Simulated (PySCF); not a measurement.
NMR data simulated for an unnamed compound:

1H NMR (500 MHz, computed): δ 6.37 (br s, 1H), 4.74 (s, 1H), 3.89 (s, 6H).

13C{1H} NMR (computed): δ 157.6 (C), 98.5 (C), 97.4 (C), 50.6 (CH3).

[PySCF 2.14.0 with density-fitted response routines: GFN2-xTB geometry; GIAO PBE0/pcSseg-1 shieldings; non-relativistic Hamiltonian; a single conformation; no solvent; averaged over atoms made equivalent by symmetry, fast rotation or ring inversion]

Shifts are taken against calculated references (same method and geometry level): 1H (σref 31.72), 13C (σref 186.93) against TMS.

Problem. Which of these does the molecule contain: an NH or NH2 group, a carboxylic acid, a three-membered ring, an OH group, a CF3 group, a C≡C triple bond?

Solution. 
- An NH or NH2 group: no.
- A carboxylic acid: yes (δC 157.6; δH 6.37 (br s)).
- A three-membered ring: no.
- An OH group: yes (δH 6.37 (br s)).
- A CF3 group: no.
- A C≡C triple bond: yes (δC 97.4, 98.5).

The data belong to `InChI=1S/C5H8O4Si/c1-8-10(9-2)4-3-5(6)7/h10H,1-2H3,(H,6,7)`; they needn't prove each group on their own.

Carbon signals by region: 1 in the sp2 and nitrile region (100–160 ppm), 3 at 50–100 ppm.

OH and NH positions are those of a molecule without intermolecular hydrogen bonds; in solution they move with solvent, concentration and temperature, and exchange usually removes their couplings. Shifts are as computed. Against solution values, carbons near 30 ppm lie about +3 ppm off and those near 130 ppm about +5 ppm. Of 1309 compounds with measured shifts, 239 miss one by over three times the rms of a fit or turn the order of signals round; such compounds aren't used in these exercises. Hydrogen bonding in solution deshields acid and N–H amide carbonyl carbons by as much as 10 ppm beyond these values. Multiplicities follow the n + 1 count of equivalent neighbours, as no J values were calculated; m marks all less simple cases, F and P coupling included.

Timing: the PBE0/pcSseg-1 NMR shielding run behind this (18 atoms in its input) took 52 s of wall time on one thread of Arm Neoverse V2, with a peak memory of 0.95 GiB. The host was shared with other jobs.
